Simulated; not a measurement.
A set of 12 reactions (redistribution), with CCSD(T)/CBS values in kJ/mol:

| reaction | ΔE |
| --- | --- |
| `[GeH3][CH]=[Se]` + `[OH][Ge]([OH])([F])[Cl]` → `[OH][Ge]([F])([Cl])[GeH3]` + `OC=[Se]` | 22.1 |
| `CB(Cl)Br` + `[OH][Sn-]1[O]C(C(F)(F)F)=CC(C(F)(F)F)=[O+]1` → `C[B-]1(Cl)OC(C(F)(F)F)=CC(C(F)(F)F)=[O+]1` + `[OH][Sn][Br]` | -53.6 |
| `C[BH][GeH2][SiH3]` + `C[CH2][GeH3]` → `C[CH2][GeH2][SiH3]` + `C[BH][GeH3]` | 8.1 |
| `C[NH][Al]([CH3])[F]` + `O[Si]Br` → `C[NH][Al]([OH])[F]` + `C[Si]Br` | 20.9 |
| `N[Si](N)(F)Cl` + `F[CH]([SiH3])[SnH3]` → `N[Si](F)([SiH3])Cl` + `N[CH](F)[SnH3]` | 110.6 |
| `O[Si](F)(Cl)Cl` + `C#[C][Ge]([F])([F])[F]` → `C#C[Si](F)(Cl)Cl` + `[OH][Ge]([F])([F])[F]` | 53.4 |
| `FC(F)(F)C[O][Hf]([F])([F])[F]` + `[F][In]([F])[F]` → `[F][Hf]([F])([F])[F]` + `[F][In]([F])[O]CC(F)(F)F` | -32.9 |
| `[SiH3][NH][AlH][SiH2]Cl` + `CB(N)[TeH]` → `CB(N)[SiH2]Cl` + `[SiH3][NH][AlH][TeH]` | -53.4 |
| `CC[Si]O` + `[F][K]` → `CC[Si]F` + `[OH][K]` | 41.2 |
| `CB(F)C=O` + `[CH3][SnH2][SiH2]F` → `CB(F)[SiH2]F` + `[CH3][SnH2][CH]=O` | 57.9 |
| `C[BH][GeH2][SiH3]` + `FC#C[SiH3]` → `FC#[C][GeH2][SiH3]` + `CB[SiH3]` | 41.8 |
| `[NH2][AlH][CH2][GeH3]` + `CNC=[Se]` → `[GeH3][CH]=[Se]` + `CN[CH2][AlH][NH2]` | 143.9 |

Program: an electronic-structure code. Geometries: PBE0-D4/def2-TZVP. ΔE: electronic, gas phase. CCSD(T)/CBS is the MP2 limit (def2-TZVPP, def2-QZVPP) plus CCSD(T) − MP2 in def2-TZVPP, frozen cores. Functionals use def2-TZVPP. B3LYP here is the variant with VWN-RPA as its local correlation; programs differ in this. Elements past krypton have def2 core potentials. For Br, Ge, Hf, In, K, Se, Sn, Te outer-core shells are correlated without core-valence functions, which leaves a few kJ/mol of doubt a bond. Scalar relativity is left out up to krypton. Each species was taken in one conformer, which may not be the lowest. Close contacts that the SMILES don't draw, and that count in the energies: F···In 2.52 Å in `[F][In]([F])[O]CC(F)(F)F`.

(1) Give the mean, mean absolute and largest difference (level minus CCSD(T)/CBS, kJ/mol) for: B3LYP-D4, ωB97M-V, B2PLYP, PBE, r2SCAN, B3LYP, HF/def2-TZVPP, MP2/def2-TZVPP, SCS-MP2/def2-TZVPP, CCSD/def2-TZVPP, CCSD(T)/def2-TZVPP, HF/def2-QZVPP, SCS-MP2/def2-QZVPP, MP2/CBS(def2). (An estimate is asked.)

The largest T1 diagnostic in the set is 0.018, for `[F][In]([F])[F]` (customary mark 0.02).

CCSD(T)/CBS is a level of theory with its own doubt, and the functionals carry their triple-zeta basis error, so these figures describe this set and don't rank the functionals.

Results:

(1) The program gave:
| level | mean | mean absolute | largest |
| --- | --- | --- | --- |
| B3LYP-D4 | -1.6 | 6.5 | -26.8 |
| ωB97M-V | -0.5 | 4.4 | -15.8 |
| B2PLYP | -0.4 | 4.1 | -11.7 |
| PBE | -4.6 | 11.3 | -41.7 |
| r2SCAN | -1.4 | 7.2 | -26.5 |
| B3LYP | -1.9 | 6.9 | -27.4 |
| HF/def2-TZVPP | 2.1 | 6.6 | 19.3 |
| MP2/def2-TZVPP | 1.8 | 3.2 | 9.5 |
| SCS-MP2/def2-TZVPP | 1.0 | 3.1 | 12.2 |
| CCSD/def2-TZVPP | 0.0 | 2.9 | 7.6 |
| CCSD(T)/def2-TZVPP | -0.4 | 2.7 | 5.8 |
| HF/def2-QZVPP | 2.2 | 6.5 | 19.3 |
| SCS-MP2/def2-QZVPP | 1.3 | 2.8 | 9.8 |
| MP2/CBS(def2) | 2.2 | 3.0 | 8.6 |

Wall-clock times of runs on species here (2 to 20 atoms): PBE0-D4/def2-TZVPP single point (46 runs), 0.4 to 18 s each on 2 to 11 threads, plus one NVIDIA H100 GPU for 5 of the runs; B97M-V/def2-TZVPP single point (32 runs), 1.4 to 27 s each on 2 to 11 threads, plus one NVIDIA H100 GPU for 4 of the runs; wB97M-V/def2-TZVPP single point (46 runs), 1.5 to 30 s each on 2 to 11 threads, plus one NVIDIA H100 GPU for 5 of the runs; MP2/def2-QZVPP single point (42 runs), 4.9 to 48 s each on 2 to 11 threads, plus one NVIDIA H100 GPU for 7 of the runs; PBE0-D4/def2-TZVP relaxation (46 runs), 1.5 s to 2.4 min each on 2 to 11 threads, plus one NVIDIA H100 GPU for 7 of the runs; PBE0-D4/def2-TZVP vibrational analysis (30 runs), 3.5 s to 9.3 min each on 2 to 4 threads, plus one NVIDIA H100 GPU for 3 of the runs. They ran on various AMD EPYC, Arm Neoverse and Intel Xeon processors (where recorded). Some hosts and some GPUs were shared with other jobs. The program was a development build.
